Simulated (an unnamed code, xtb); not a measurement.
A geometry optimisation of CBClF+ with r2SCAN-D4/def2-SVP

The starting geometry of this gas-phase singlet has its atoms placed at random.

```csv
atom,x (Å),y (Å),z (Å)
C,0.1223,1.1733,0.0862
B,1.0540,-1.3259,0.0015
Cl,1.8970,0.2679,0.1233
F,-0.1944,-1.0932,1.1389
```

Q: One run relaxed it with r2SCAN-D4/def2-SVP. What is a likely outcome?

A: It loosens into CCl + BF, which stay close as a complex (formulas without charges). Distances that change by over a tenth: C1–Cl3 (1.99 → 1.56 Å). Contacts that open: B2–Cl3 (1.81 → 2.92 Å). Contacts that close: B2–F4 (1.70 → 1.24 Å).

The energy falls by 4.81 eV over 16 steps:

```csv
step,E − E(last) (eV)
1,4.812
3,2.586
4,1.441
6,0.590
8,0.342
9,0.302
11,0.114
13,0.009
14,0.001
16,0.000
```

Final geometry (Å):

```yaml
atoms:
  - { symbol: C, position_ang: [0.9586, 2.3555, -0.1000] }
  - { symbol: B, position_ang: [0.4153, -1.5987, 0.6400] }
  - { symbol: Cl, position_ang: [1.6019, 0.9406, -0.1829] }
  - { symbol: F, position_ang: [-0.0969, -2.6753, 0.9928] }
```

From the same start GFN2-xTB reaches the same bonding as this run.

From so rough a start the end depends on the optimiser's path, so another program may land elsewhere. The end wasn't checked by frequencies. Run with the unnamed code, 11 s on 2 threads of Intel(R) Xeon(R) 6975P-C (Granite Rapids), on a shared host.
